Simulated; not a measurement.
## Worked example: the barrier

An elementary step of C2H7AlO2, singlet (C₂H₇AlO₂ ([CH3][CH2][Al]([OH])[OH]) → AlHO₂ ([O][Al][OH]) + C₂H₆ (CC); bonds formed: C2–H5; bonds broken: Al1–C2, O4–H5). “Start” is the structure reached by relaxing down from the saddle towards the reactants; PBE0-D4/def2-TZVP structures. The saddle:

```
12
angstrom
Al -0.3366 1.4327 0.4349
C 0.5308 -0.1809 -0.6886
C -0.1460 -1.4852 -0.2793
O -1.0966 1.9819 -0.8965
H -0.2869 0.7658 -1.1078
O 0.1292 1.3225 2.0445
H 0.9511 -0.2414 -1.6961
H 1.4174 0.0270 -0.0648
H 0.5196 -2.3436 -0.3981
H -0.4648 -1.4723 0.7675
H -1.0349 -1.6630 -0.8880
H -0.1823 1.8564 2.7724
```

Basis: def2-TZVPP and def2-QZVPP; cores frozen in the correlated methods.

Energies in eV:

| quantity | saddle | start |
| --- | --- | --- |
| Hartree–Fock, triple zeta (X = 3) | -12831.61014 | -12835.36633 |
| Hartree–Fock, quadruple zeta (X = 4) | -12832.12358 | -12835.87741 |
| MP2 correlation, X = 3 | -25.85956 | -24.94450 |
| MP2 correlation, X = 4 | -27.72417 | -26.80446 |
| CCSD(T) correlation, X = 3 | -27.51848 | -26.74113 |

(1) Work out the barrier at the basis limit: extrapolate Hartree–Fock as E(X) = E∞ + A exp(−7.88 √X) and the MP2 correlation as E(X) = E∞ + B X^−2.97 (the exponents that Neese and Valeev fitted for def2-TZVPP and QZVPP), then add CCSD(T) − MP2 in triple zeta.

T1 diagnostic: at most 0.020.

## Answers

(1) Each step is linear, so take the differences first (saddle − start): Hartree–Fock 3.75619 (X = 3) and 3.75383 (X = 4); MP2 correlation -0.91506 and -0.91971; CCSD(T) correlation -0.77735.
Two points give E∞ = E(4) + w [E(4) − E(3)], with w = 1/(exp(7.88 (2 − √3)) − 1) = 0.1377 for Hartree–Fock and w = 1/((4/3)^2.97 − 1) = 0.7407 for the correlation.
Hartree–Fock: 3.75383 + 0.1377 × (-0.00236) = 3.7535 eV.
MP2 correlation: -0.91971 + 0.7407 × (-0.00465) = -0.9232 eV.
CCSD(T) − MP2: -0.77735 − (-0.91506) = 0.1377 eV.
Sum: 3.7535 + (-0.9232) + 0.1377 = 2.9680 eV, or 68.44 kcal/mol. Plain CCSD(T) in triple zeta gives 2.9788 eV, so the larger basis shifts the result by -0.0108 eV.

Labels in which every atom is bracketed show which atoms are joined, not bond orders.

For scale, one of the runs: CCSD(T)/def2-TZVPP, 264 basis functions, launched by `dft run in.yaml --threads 8 --pin off --events-out ev --progress --plain --max-ram 19148MiB`. Time: 120 s of wall clock on 8 CPU threads of an Arm Neoverse V1; the host was shared. Peak host memory: 6.6 GiB.
